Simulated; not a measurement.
A made-up structure of C2HBF, doublet:

B1  (-1.440, -0.357, 1.888)
C2  (-0.561, -0.119, 0.679)
C3  (0.397, 0.064, -0.421)
F4  (0.017, 0.611, -1.752)
H5  (1.587, -0.198, -0.395)
(Å)

It is relaxed with PBE-D4/def2-SVP and then PBE0-D4/def2-TZVP. Atoms count as bonded within 1.22 times the sum of their covalent radii (H–H: 0.88 Å). The end point is not checked to be a true minimum.

Does its bonding change? (Judge from chemistry; the calculation decides.)

Computed: No: no bond forms or breaks.

Where it ends: The first stage lowers the energy by 1.44 eV in 8 steps. It ends as C₂HBF ([B][C][CH][F]):
```tsv
atom	x (Å)	y (Å)	z (Å)
B1	-1.2862	-0.3188	1.6856
C2	-0.5004	-0.1067	0.6064
C3	0.3543	0.0567	-0.3756
F4	0.0149	0.5458	-1.5638
H5	1.4174	-0.1770	-0.3526
```

Labels in which every atom is bracketed show which atoms are joined, not bond orders.

For scale, one of the runs: PBE0-D4/def2-TZVP relaxation, 130 basis functions, launched by `dft run in.yaml --threads 2 --pin off --events-out ev --progress --plain --max-ram 4352MiB`. The run took about 28 s on 2 CPU threads of an Intel Xeon Platinum 8259CL (shared host).
